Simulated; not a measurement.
Consider the formal exchange of groups at the In–Cl bond: `[Cl][InH][Cl]` + `C=CCC1CO1` → `C=C[CH2][InH][Cl]` + `ClC1CO1`.

Isolated molecules relaxed with PBE0-D4/def2-TZVP; ΔE leaves out vibrations. CBS: MP2 limit from def2 TZ/QZ plus the TZ coupled-cluster correction, frozen cores. Functionals use def2-TZVPP. B3LYP here is the variant with VWN-RPA as its local correlation; programs differ in this. def2 core potentials past Kr. For In outer-core shells are correlated without core-valence functions, which leaves a few kJ/mol of doubt a bond. One conformer a species, not always the lowest.

`[Cl][InH][Cl]`:

```xyz
4

Cl    2.192    0.009   -0.101
In   -0.103    0.117    0.161
Cl   -1.212   -1.129   -1.440
H    -0.878    1.002    1.380
```

`C=CCC1CO1`:

```xyz
14

C    -0.062   -1.221    1.556
C    -0.954   -1.086    0.585
C    -0.949   -0.035   -0.478
C     0.099    1.021   -0.311
C     1.411    0.911   -0.940
O     0.420    1.777   -1.468
H     0.782   -0.548    1.662
H    -0.145   -2.019    2.284
H    -1.777   -1.795    0.529
H    -1.936    0.444   -0.512
H    -0.819   -0.504   -1.461
H     0.026    1.619    0.597
H     1.632    0.034   -1.546
H     2.272    1.404   -0.496
```

`C=C[CH2][InH][Cl]`:

Cartesian coordinates in Å:
```
C -1.871 -0.003 -0.421
C -0.610 -0.348 -0.675
C 0.356 -0.885 0.314
In 1.594 0.805 0.836
Cl 2.949 1.398 -0.997
H -2.309 -0.130 0.565
H -2.508 0.405 -1.196
H -0.223 -0.200 -1.681
H 1.008 -1.647 -0.113
H -0.131 -1.270 1.210
H 1.744 1.875 2.159
```

`ClC1CO1`:

Cartesian coordinates in Å:
```
Cl -1.854 0.797 -0.625
C -0.575 0.070 0.331
C 0.712 -0.227 -0.275
O 0.518 0.864 0.630
H -0.989 -0.519 1.142
H 0.872 0.060 -1.310
H 1.316 -1.045 0.106
```

(1) Is it downhill or uphill in electronic energy at CCSD(T)/CBS, and by how much? (Estimate.)

(2) What do these levels give: PBE-D4, r2SCAN-D4, B3LYP-D4, B2PLYP, PBE, B3LYP, SCS-MP2/def2-TZVPP, CCSD(T)/def2-TZVPP, HF/def2-QZVPP, SCS-MP2/def2-QZVPP, HF/CBS(def2), MP2/CBS(def2)? (Best estimate.)

Largest T1 diagnostic among the species: 0.013.

## Answers

(1) The calculation gave: Uphill: ΔE = +152.0 kJ/mol.

(2) The program gave: PBE-D4 135.9, r2SCAN-D4 148.2, B3LYP-D4 148.2, B2PLYP 150.9, PBE 136.0, B3LYP 149.1, SCS-MP2/def2-TZVPP 151.3, CCSD(T)/def2-TZVPP 151.5, HF/def2-QZVPP 184.3, SCS-MP2/def2-QZVPP 152.0, HF/CBS(def2) 184.3, MP2/CBS(def2) 148.2 kJ/mol.

In def2-TZVPP, CCSD(T) changes the Hartree–Fock value by −32.7 kJ/mol (the triples alone add −5.3 kJ/mol) and MP2 changes it by −36.5 kJ/mol. From PBE to PBE0 (25 % exact exchange), in def2-TZVPP and without D4, ΔE moves by +13.1 kJ/mol.

Wall times of runs on species here (4 to 14 atoms): PBE-D4/def2-TZVPP single point (4 runs), 1.3 to 3.5 s each; PBE0-D4/def2-TZVPP single point (4 runs), 1.5 to 4.5 s each; B3LYP-D4/def2-TZVPP single point (4 runs), 1.9 to 7.5 s each; PBE0-D4/def2-TZVP relaxation (4 runs), 9 s to 2.8 min each; PBE0-D4/def2-TZVP vibrational analysis (3 runs), 38 s to 4 min each; CCSD(T)/def2-TZVPP single point (4 runs), 15 s to 7.4 min each. They ran on 2 to 4 threads of Arm Neoverse V1 or Intel Xeon Platinum 8488C (where recorded). Some hosts were shared, so the times are rough. The program was a development build.
